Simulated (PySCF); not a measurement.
Bonds: Ga1-Sb2, Ga1-Cl15, Ga1-Cl16, Ga1-Cl17, Sb2-C3, Sb2-C4, Sb2-C5. C3 carries H6, H7, H8; C4 carries H9, H10, H11; C5 carries H12, H13, H14.

Geometry: PBE0-D3(BJ)/def2-SVP; GIAO shifts from PySCF 2.14, gas phase, scalar relativity only through the core potential, averaged over equivalent atoms.

At B3LYP/pcSseg-1 (pcSseg-2 on Ga, def2-TZVP on Sb) (281 basis functions, 3.5 min wall time on 1 thread of an Intel Xeon, shared host):
```csv
atoms,δ (ppm)
Ga1,360.4
C3/C4/C5,1.5
H6/H7/H8/H9/H10/H11/H12/H13/H14,0.97
Cl15/Cl16/Cl17,65.3
```

Scale: 71Ga (1798.95 ppm) vs [Ga(H2O)6]3+; 13C (179.24 ppm) and 1H (31.38 ppm) vs TMS; 35Cl (930.46 ppm) against HCl (reference shieldings calculated alike).

Q: What do these become at PBE0/pcSseg-1 (pcSseg-2 on Ga, def2-TZVP on Sb)?

A: 
```
                          atoms  δ at PBE0/pcSseg-1 (pcSseg-2 on Ga, def2-TZVP on Sb)  change
                            Ga1                                                 347.5   -12.9
                       C3/C4/C5                                                   1.0    -0.5
H6/H7/H8/H9/H10/H11/H12/H13/H14                                                  0.97   +0.00
                 Cl15/Cl16/Cl17                                                  52.6   -12.7
```

Shifts are taken against calculated references (same method and geometry level): [Ga(H2O)6]3+ for 71Ga (1817.03 ppm); 13C (184.41 ppm) and 1H (31.27 ppm) against TMS; 35Cl (943.27 ppm) vs HCl.

The largest change is at Ga1 (Ga bonded to 3 Cl, Sb). Cost: 281 basis functions, 3.9 min wall time on 1 thread of an Intel Xeon, shared host.

Sb is described by an effective core potential, so it has no shielding of its own here; spin–orbit effects on the atoms bonded to it, which can be large, are absent, and the values of these neighbours are rough. Relativistic effects, spin–orbit coupling among them, are left out; they matter for Ga and for the light atoms bonded to it.
